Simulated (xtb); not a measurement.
xtb input (GFN1-xTB):

```bash
xtb mol.xyz --gfn 1 --opt tight --chrg 0 --uhf 0
```
mol.xyz:
```
2

B     -0.00000000    -0.00000000    -0.81316170
F      0.00000000     0.00000000     0.45175650
```

Output:

```
           -------------------------------------------------
          |                Calculation Setup                |
           -------------------------------------------------

           -------------------------------------------------
          |                 G F N 1 - x T B                 |
           -------------------------------------------------

        Reference                      10.1021/acs.jctc.7b00118
      * Hamiltonian:
        H0-scaling (s, p, d)           1.850000    2.250000    2.000000
        zeta-weighting                 0.000000
      * Dispersion:
        s8                             2.400000
        a1                             0.630000
        a2                             5.000000
        s9                             0.000000
      * Repulsion:
        kExp                           1.500000
        rExp                           1.000000
      * Coulomb:
        alpha                          2.000000
        third order                    atomic
        anisotropic                    false
      * Halogen bond correction:
        rad-scale                      1.300000
        damping                        0.440000

          ...................................................
          :                      SETUP                      :
          :.................................................:
          :  # basis functions                   8          :
          :  # atomic orbitals                   8          :
          :  # shells                            4          :
          :  # electrons                        10          :
          :  # halogen bonds                     0          :
          :  max. iterations                   250          :
          :  Hamiltonian                  GFN1-xTB          :
          :  restarted?                      false          :
          :  GBSA solvation                  false          :
          :  PC potential                    false          :
          :  electronic temp.          300.0000000     K    :
          :  accuracy                    1.0000000          :
          :  -> integral cutoff          0.2500000E+02      :
          :  -> integral neglect         0.1000000E-07      :
          :  -> SCF convergence          0.1000000E-05 Eh   :
          :  -> wf. convergence          0.2000000E-04 e    :
          :  Broyden damping             0.4000000          :
          :  net charge                          0          :
          :  unpaired electrons                  0          :
          ...................................................

 iter      E             dE          RMSdq      gap      omega  full diag
   1     -6.5303994 -0.653040E+01  0.331E+00    4.59       0.0  T
   2     -6.5308639 -0.464438E-03  0.195E+00    4.59       1.0  T
   3     -6.5308638  0.822278E-07  0.175E-01    4.59       1.0  T
   4     -6.5308640 -0.232890E-06  0.302E-04    4.59     234.3  T
   5     -6.5308640 -0.822586E-10  0.229E-04    4.59     309.4  T
   6     -6.5308640  0.106581E-13  0.412E-06    4.59   17163.6  T
   7     -6.5308640 -0.248690E-13  0.192E-11    4.59  100000.0  T
[...]
         #    Occupation            Energy/Eh            Energy/eV
      -------------------------------------------------------------
         1        2.0000           -0.8546388             -23.2559
         2        2.0000           -0.5946559             -16.1814
         3        2.0000           -0.5642282             -15.3534
         4        2.0000           -0.5642282             -15.3534
         5        2.0000           -0.4113132             -11.1924 (HOMO)
         6                         -0.2472087              -6.7269 (LUMO)
         7                         -0.2472087              -6.7269
         8                          0.2271423               6.1809
      -------------------------------------------------------------
                  HL-Gap            0.1641046 Eh            4.4655 eV
             Fermi-level           -0.3292609 Eh           -8.9596 eV

 SCC (total)                   0 d,  0 h,  0 min,  0.001 sec
 SCC setup                      ...        0 min,  0.000 sec (  5.442%)
 Dispersion                     ...        0 min,  0.000 sec (  1.138%)
 classical contributions        ...        0 min,  0.000 sec (  0.499%)
 integral evaluation            ...        0 min,  0.000 sec ( 27.540%)
 iterations                     ...        0 min,  0.000 sec ( 19.558%)
 molecular gradient             ...        0 min,  0.000 sec ( 35.262%)
 printout                       ...        0 min,  0.000 sec (  8.355%)

         :::::::::::::::::::::::::::::::::::::::::::::::::::::
         ::                     SUMMARY                     ::
         :::::::::::::::::::::::::::::::::::::::::::::::::::::
         :: total energy              -6.504131544003 Eh    ::
         :: gradient norm              0.000091053508 Eh/a0 ::
         :: HOMO-LUMO gap              4.465513074321 eV    ::
         ::.................................................::
         :: SCC energy                -6.523904774457 Eh    ::
         :: -> electrostatic           0.010626354105 Eh    ::
         :: repulsion energy           0.019893641640 Eh    ::
         :: dispersion energy         -0.000120411186 Eh    ::
         :: halogen bond corr.         0.000000000000 Eh    ::
         :: add. restraining           0.000000000000 Eh    ::
         :: total charge               0.000000000000 e     ::
         :::::::::::::::::::::::::::::::::::::::::::::::::::::

           -------------------------------------------------
          |                Property Printout                |
           -------------------------------------------------

    * Orbital Energies and Occupations

         #    Occupation            Energy/Eh            Energy/eV
      -------------------------------------------------------------
         1        2.0000           -0.8546388             -23.2559
         2        2.0000           -0.5946559             -16.1814
         3        2.0000           -0.5642282             -15.3534
         4        2.0000           -0.5642282             -15.3534
         5        2.0000           -0.4113132             -11.1924 (HOMO)
         6                         -0.2472087              -6.7269 (LUMO)
         7                         -0.2472087              -6.7269
         8                          0.2271423               6.1809
      -------------------------------------------------------------
                  HL-Gap            0.1641046 Eh            4.4655 eV
             Fermi-level           -0.3292609 Eh           -8.9596 eV

  Mulliken/CM5 charges         n(s)   n(p)   n(d)
     1B     0.22907  0.17363   1.717  1.054  0.000
     2F    -0.22907 -0.17363   1.810  5.419  0.000

Wiberg/Mayer (AO) data.
largest (>0.10) Wiberg bond orders for each atom

 ---------------------------------------------------------------------------
     #   Z sym  total        # sym  WBO       # sym  WBO       # sym  WBO
 ---------------------------------------------------------------------------
     1   5 B    1.287 --     2 F    1.287
     2   9 F    1.287 --     1 B    1.287
 ---------------------------------------------------------------------------

Topologies differ in total number of bonds
Writing topology from bond orders to xtbtopo.mol

 dipole moment from electron density (au)
     X       Y       Z
   0.0000  -0.0000   0.1064  total (Debye):    0.270

           -------------------------------------------------
          |                Geometry Summary                 |
           -------------------------------------------------

      molecular mass/u    :       29.8094312
   center of mass at/Å    :        0.0000000      -0.0000000      -0.0009274
  moments of inertia/u·Å² :       -0.1345405E-49   0.1180778E+02   0.1180778E+02
rotational constants/cm⁻¹ :       -0.1252979E+52   0.1427672E+01   0.1427672E+01

 * 1 selected distances

     #   Z          #   Z                                           value/Å
     0   0          0   0                                         0.0000000 (max)

 * 0 distinct bonds (by element types)

   Z      Z             #   av. dist./Å        max./Å        min./Å

optimized geometry written to: xtbopt.xyz

           -------------------------------------------------
          | TOTAL ENERGY               -6.504131544003 Eh   |
          | GRADIENT NORM               0.000091053508 Eh/α |
          | HOMO-LUMO GAP               4.465513074321 eV   |
           -------------------------------------------------

------------------------------------------------------------------------
------------------------------------------------------------------------
 total:
 SCF:
 ANC optimizer:
Note: The following floating-point exceptions are signalling: IEEE_DENORMAL
normal termination of xtb
```
